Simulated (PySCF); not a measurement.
A species of formula C7H7NSSi has this rotational fingerprint, computed with PBE0/pcSseg-1 in PySCF (dipole) on a GFN2-xTB geometry, gas phase:

| Property | Result |
| --- | --- |
| Rotational constants | A = 1596, B = 630.5, C = 454.3 MHz |
| Dipole components | \|μa\| = 2.01 D, \|μb\| = 1.39 D, \|μc\| = 0.00 D |
| Inertial defect | -5.92 u·Å² |
| κ | -0.69 |

Question: Which structure is it? (One computed conformer of each.)
A. `[SiH3:1][C:2](=[C:3]=[S:4])[c:5]1[cH:6][cH:7][cH:8][cH:9][n:10]1` with Si1–C2–C5–C6 180°
B. `[SiH3:1][C:2](=[C:3]=[S:4])[c:5]1[cH:6][cH:7][n:8][cH:9][cH:10]1` with Si1–C2–C5–C6 0°

Answer: B. It is [SiH3]C(=C=S)c1ccncc1, an asymmetric top, point group Cs. The candidates at the same level (rigid rotor, commonest isotopes):

```csv
SMILES,A (MHz),B (MHz),C (MHz),μa (D),μb (D),μc (D),Δ (u·Å²),point group,rotor
[SiH3]C(=C=S)c1ccccn1,1752,634.8,468.7,2.85,1.55,0.00,-6.28,Cs,asymmetric top
[SiH3]C(=C=S)c1ccncc1,1596,630.5,454.3,2.01,1.39,0.00,-5.92,Cs,asymmetric top
```

`[SiH3]C(=C=S)c1ccccn1` has A 10 % too high. In the right answer the mirror of this Cs structure is the ab plane, so μc vanishes by symmetry. No structure here is proved a minimum.

Run times: two timed runs behind this (PBE0/pcSseg-1 NMR shielding; inputs of 17 atoms) needed 24 s of wall time each, on one thread of AMD EPYC 9R45. The hosts were shared with other jobs, which can slow a run.
